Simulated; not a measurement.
The numbers below are computed, except where a source is named.
Ni20+, 8 electrons, occupied as [He] 2s2 2p4 (the NIST ground configuration).

Level of theory: Dirac Kohn-Sham, XLYP, spin-unpolarised, spherical densities, finite nucleus; open shells are shared between the two j in proportion to 2j + 1; Fermi nuclear charge, rms radius 3.7757 fm (a radial shooting solver on a logarithmic mesh with Libxc functionals).

Energy parts (hartree):
part                       energy
total                 -1232.83726
kinetic                1256.15682
electron-nucleus      -2633.39147
Hartree                 181.61893
exchange-correlation    -37.22155

Orbitals (lengths in bohr, moments of r in powers of bohr; r(max) is where P^2 peaks; r(90%) holds 90 % of the orbital's charge):
\begin{tabular}{lrrrrrr}
orbital & occ. & eigenvalue (hartree) & <r^4> & r(90%) & r(max) & small-component weight \\ \hline
1s1/2 & 2 & -337.7565 & 0.00003926 & 0.0963 & 0.03536 & 1.02e-02 \\
2s1/2 & 2 & -67.17429 & 0.007024 & 0.360 & 0.1995 & 2.09e-03 \\
2p1/2 & 1.33333 & -63.45501 & 0.004766 & 0.327 & 0.1573 & 2.07e-03 \\
2p3/2 & 2.66667 & -62.73221 & 0.004988 & 0.331 & 0.1598 & 2.04e-03 \\
3s1/2 & 0 & -27.17826 & 0.2033 & 0.831 & 0.5457 & 7.58e-04 \\
3p1/2 & 0 & -25.94848 & 0.1864 & 0.817 & 0.5209 & 7.39e-04 \\
3p3/2 & 0 & -25.77594 & 0.1916 & 0.823 & 0.5255 & 7.32e-04 \\
3d3/2 & 0 & -24.12698 & 0.1272 & 0.750 & 0.4160 & 6.85e-04 \\
3d5/2 & 0 & -24.08734 & 0.1283 & 0.751 & 0.4172 & 6.83e-04 \\
\end{tabular}

The highest occupied level is 2p3/2 at -1707.0 eV. The electron density at the nucleus is 1.957e+04 e/bohr^3. For comparison, the ionisation energy in NIST's Atomic Spectra Database is 1758 eV (semi-empirical). In exact Kohn-Sham theory the highest level is minus the ionisation energy, but local and semilocal functionals leave it too shallow, through self-interaction and a potential that decays too fast; potentials with the right tail come closer.

Beside tabulated values, note that spin-unpolarised runs miss the spin-polarisation part of the exchange energy of open shells.

Cost: the run behind this took 0.06 s of wall time on one thread (processor not recorded).
